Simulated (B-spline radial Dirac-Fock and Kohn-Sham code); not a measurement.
# Core and valence levels of Ac²¹⁺

System: actinium as Ac²¹⁺, configuration [Xe] 4f14; nuclear rms radius 5.6697 fm (A = 227).

Calculated with a B-spline atomic structure program, using Dirac-Fock ΔSCF + Breit + QED. Electron correlation is not included. Energies are counted from the vacuum level.

All terms are in eV, carry their sign (relaxation lowers the binding energy) and add up to the binding energy; ⟨r⟩ is the mean radius of the orbital in the initial state.

```
subshell  −ε (Koopmans)  relaxation    Gaunt  retardation      QED  binding energy  ⟨r⟩ (bohr)
      1s       107996.4      -90.08  -473.57        45.53  -227.59        107250.7       0.014
      2s        20487.5      -49.74   -56.60         4.33   -36.85         20348.7       0.059
   2p1/2        19723.2      -55.22   -95.59         9.36    -2.30         19579.5       0.048
   2p3/2        16468.6      -49.86   -61.66        14.36    -4.62         16366.8       0.058
      3s         5538.0      -24.07   -11.16         0.85    -8.68          5494.9       0.154
   3p1/2         5192.8      -25.51   -18.91         1.56    -0.79          5149.2       0.145
   3p3/2         4440.3      -22.65   -11.79         2.90    -1.22          4407.5       0.163
   3d3/2         3891.5      -26.05    -8.55         0.84     0.62          3858.3       0.141
   3d5/2         3737.4      -25.09    -6.02         0.92     0.23          3707.4       0.146
      4s         1759.7       -6.81    -2.67         0.22    -2.28          1748.2       0.336
   4p1/2         1604.3       -6.93    -4.51         0.38    -0.16          1593.1       0.335
   4p3/2         1407.7       -5.61    -2.61         0.71    -0.27          1399.9       0.369
   4d3/2         1156.8       -5.90    -1.53         0.14     0.18          1149.7       0.367
   4d5/2         1119.8       -5.51    -0.93         0.16     0.09          1113.6       0.378
   4f5/2          792.4       -6.13    -0.08        -0.05     0.16           786.3       0.367
   4f7/2          783.1       -5.92     0.19        -0.04     0.12           777.4       0.373
      5s          711.7       -0.76    -0.74         0.06    -0.62           709.6       0.683
   5p1/2          643.9       -0.77    -1.16         0.10    -0.03           642.1       0.703
   5p3/2          591.6       -0.59    -0.68         0.20    -0.06           590.4       0.760
```

For the deepest level, K (1s), the Breit terms make up -0.399 % of the binding energy, QED -0.212 % and orbital relaxation -0.084 %.

Spin-orbit splittings: 2p 3212.7 eV, 3p 741.7 eV, 3d 150.9 eV, 4p 193.2 eV, 4d 36.06 eV, 4f 8.86 eV, 5p 51.64 eV.

Going to the tabulated ground configuration of the next ion removes an electron from O3 (5p3/2), computed at 590.4 eV. NIST lists 610 ± 30 eV as the ionisation energy of this species (theoretical), +19.57 eV from the computed value, within the stated uncertainty.
